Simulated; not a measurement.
A set of 12 reactions (ligand exchange), with CCSD(T)/CBS values in kJ/mol:

```tsv
reaction	ΔE
`C[CH](O)[SnH3]` + `N[SiH](O)F` → `N[SiH](F)[O][SnH3]` + `CCO`	-75.2
`CN([SiH2]O)[SiH2]F` + `CN[SiH2]Cl` → `CN([SiH2]O)[SiH2]Cl` + `CN[SiH2]F`	6.4
`[Cl][SnH]([Cl])[Cl]` + CH₃SH → `C[S][SnH]([Cl])[Cl]` + HCl	14.5
`CB[SiH2]N` + `BS` → `BS[SiH2]BC` + NH₃	-17.0
`[CH3][Zn][CH2]Cl` + `S[Si](Cl)(Cl)Cl` → `[CH3][Zn][S][Si](Cl)(Cl)Cl` + `CCl`	-151.6
`[AlH2][SiH2]P` + HCl → `[AlH2][SiH2]Cl` + PH₃	-66.0
`BOBF` + `O[SiH2][GeH2][F]` → `BO[SiH2][GeH2][F]` + `OBF`	-20.4
`F[SiH2]B[SiH3]` + `[CH3][AlH][SiH2]S` → `[CH3][AlH][SiH2]S[SiH3]` + `B[SiH2]F`	-89.4
`OBC(F)[SiH3]` + `[OH][In]([OH])[OH]` → `[OH][In]([OH])[O][SiH3]` + `OBCF`	-111.1
`O[Si]([SiH3])(S)Cl` + HCl → `O[Si]([SiH3])(Cl)Cl` + H₂S	-39.8
`C[Si](C)(N)N` + NH₃ → `C[Si](N)(N)N` + CH₄	-70.4
`O[SiH](S)CCl` + NH₃ → `N[SiH](O)S` + `CCl`	-63.8
```

Computed with an electronic-structure code on PBE0-D4/def2-TZVP structures; ΔE is electronic, products minus reactants. CCSD(T)/CBS adds triple-zeta CCSD(T) − MP2 to the extrapolated MP2 energy (def2 sets, frozen cores). This one scheme is used for every species. Functionals use def2-TZVPP. B3LYP here is the variant with VWN-RPA as its local correlation; programs differ in this. Elements past krypton have def2 core potentials. For Ge, In, Sn outer-core shells are correlated without core-valence functions, which leaves a few kJ/mol of doubt a bond. Scalar relativity is left out up to krypton. One conformer a species, not always the lowest. Close contacts that the SMILES don't draw, and that count in the energies: Cl···Zn 2.90 Å in `[CH3][Zn][S][Si](Cl)(Cl)Cl`; H···Al 1.98 Å in `[CH3][AlH][SiH2]S[SiH3]`.

Q: Give the mean, mean absolute and largest difference (level minus CCSD(T)/CBS, kJ/mol) for: PBE0-D4, B3LYP-D4, ωB97X-V, ωB97M-V, B2PLYP, PBE0, B3LYP, CCSD/def2-TZVPP, CCSD(T)/def2-TZVPP, HF/def2-QZVPP, MP2/def2-QZVPP, SCS-MP2/def2-QZVPP, HF/CBS(def2), CCSD/CBS(def2). (An estimate is asked.)

A: The calculation gave: 
```
             level  mean  mean absolute  largest
           PBE0-D4   2.3            3.4     11.8
          B3LYP-D4   0.7            3.1      6.8
           ωB97X-V   1.2            3.2      6.6
           ωB97M-V   0.7            2.8      5.3
            B2PLYP   0.7            4.7      8.4
              PBE0   3.6            4.0     10.6
             B3LYP   2.9            7.3     19.5
   CCSD/def2-TZVPP   1.0            3.5      8.1
CCSD(T)/def2-TZVPP   1.1            1.9      6.5
     HF/def2-QZVPP  -4.6           15.9    -28.5
    MP2/def2-QZVPP  -2.2            2.6    -11.9
SCS-MP2/def2-QZVPP  -2.1            3.4     -7.7
      HF/CBS(def2)  -4.6           16.0    -28.8
    CCSD/CBS(def2)  -0.1            2.3      4.7
```

The largest T1 diagnostic in the set is 0.017, for `[OH][In]([OH])[OH]` (customary mark 0.02).

CCSD(T)/CBS is a level of theory with its own doubt, and the functionals carry their triple-zeta basis error, so these figures describe this set and don't rank the functionals.

Wall times of runs on species here (2 to 15 atoms): PBE0-D4/def2-TZVPP single point (43 runs), 0.2 to 6.5 s each on 2 to 4 threads, plus one NVIDIA H100 GPU for 3 of the runs; B97M-V/def2-TZVPP single point (34 runs), 0.55 to 14 s each on 2 to 4 threads, plus one NVIDIA H100 GPU for 2 of the runs; wB97M-V/def2-TZVPP single point (43 runs), 0.7 to 24 s each on 2 to 4 threads, plus one NVIDIA H100 GPU for 3 of the runs; CCSD(T)/def2-QZVPP single point (11 runs), 0.95 to 80 s each on 2 to 4 threads, plus one NVIDIA H100 GPU for 2 of the runs; PBE0-D4/def2-TZVP relaxation (43 runs), 0.6 s to 2.6 min each on 2 to 4 threads, plus one NVIDIA H100 GPU for 4 of the runs; PBE0-D4/def2-TZVP vibrational analysis (33 runs), 1.5 s to 4.6 min each on 2 to 4 threads, plus one NVIDIA H100 GPU for 2 of the runs. They ran on various AMD EPYC, Arm Neoverse and Intel Xeon processors (where recorded). Some hosts and some GPUs were shared with other jobs. The program was a development build.
